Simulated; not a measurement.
Reactions of C7H8S (`SCc1ccccc1`).

Gas-phase electronic energies from the program, PBE0-D4/def2-TZVP geometries. CBS: MP2 limit from def2 TZ/QZ plus the TZ coupled-cluster correction, frozen cores. This one scheme is used for every species. Functionals use def2-TZVPP. B3LYP here is the variant with VWN-RPA as its local correlation; programs differ in this. One conformer a species, not always the lowest. Close contacts that the SMILES don't draw, and that count in the energies: S···Al 2.56 Å in `[CH3][AlH][O]CS`.

```json
{"reaction": "`SCc1ccccc1` + `C=COC` → `C=COCc1ccccc1` + CH₃SH", "ωB97X-V (kJ/mol)": "8", "B3LYP-D4 (kJ/mol)": "9", "PBE-D4 (kJ/mol)": "10"}
{"reaction": "`SCc1ccccc1` + H₂O → `OCS` + `c1ccccc1`", "ωB97X-V (kJ/mol)": "55", "B3LYP-D4 (kJ/mol)": "58", "PBE-D4 (kJ/mol)": "59"}
{"reaction": "`SCc1ccccc1` + `N=O` → `O=Nc1ccccc1` + CH₃SH", "ωB97X-V (kJ/mol)": "-28", "B3LYP-D4 (kJ/mol)": "-34", "PBE-D4 (kJ/mol)": "-40"}
{"reaction": "`SCc1ccccc1` + `[CH3][AlH][OH]` → `[CH3][AlH][O]CS` + `c1ccccc1`", "ωB97X-V (kJ/mol)": "33", "B3LYP-D4 (kJ/mol)": "36", "PBE-D4 (kJ/mol)": "27"}
```

Give the CCSD(T)/CBS values in the same order. (Best estimate.)

The calculation gave: 9, 67, -22, 42 kJ/mol.

Largest T1 diagnostic: 0.015, for `N=O`.

Wall times of runs on species here: PBE0-D4/def2-TZVP vibrational analysis (9 runs), 0.8 s to 3.3 min each. They ran on 2 to 4 threads of various AMD EPYC and Intel Xeon processors (where recorded), plus one NVIDIA H100 GPU for 2 of the runs. Some shared hosts and GPUs; development build.
